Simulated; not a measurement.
Results of a calculation; reference values are marked as such.
The polonium ion Po2+, configuration [Xe] 4f14 5d9.75 6s2 6p2 6d0.25 (fractional occupations, a model configuration). Level of theory: scalar-relativistic Kohn-Sham, PBE, spin-unpolarised, spherical densities, finite nucleus; Fermi nuclear charge, rms radius 5.5628 fm (a radial shooting solver on a logarithmic mesh with Libxc functionals).

Local quantities along the radius. ELF = 1/(1 + alpha^2) is the electron localisation function; alpha = (tau - tau_W)/tau_unif compares the Pauli kinetic energy density with that of the uniform gas. tau is taken from the large components.

r (bohr),ELF,alpha
0.0006988,1.000,0.02030
0.0009547,1.000,0.02189
0.001315,0.999,0.02446
0.001796,0.999,0.02846
0.002474,0.999,0.03517
0.003379,0.998,0.04645
0.004654,0.995,0.06792
0.006358,0.988,0.1106
0.008755,0.957,0.2109
0.01196,0.830,0.4525
0.01647,0.505,0.9906
0.0225,0.334,1.413
0.03099,0.509,0.9826
0.04234,0.728,0.6116
0.0583,0.654,0.7273
0.07965,0.364,1.321
0.1097,0.525,0.9515
0.1499,0.709,0.6406
0.2064,0.361,1.331
0.2819,0.473,1.055
0.3883,0.716,0.6305
0.5304,0.428,1.156
0.7305,0.426,1.161
0.9979,0.662,0.7145
1.374,0.454,1.097
1.877,0.374,1.294
2.586,0.440,1.129
3.532,0.146,2.415
4.864,0.009,10.58
6.645,0.001,36.26
9.152,0.000,185.4

On this mesh the ELF has minima near r = 0.023, 0.080, 0.24, 0.62, 1.6 bohr, which separate the shells, and maxima near 0.050 (0.74), 0.15 (0.71), 0.39 (0.72), 1.00 (0.66), 2.6 (0.44).

Cost: the run behind this needed 0.15 s on one thread (processor not recorded).
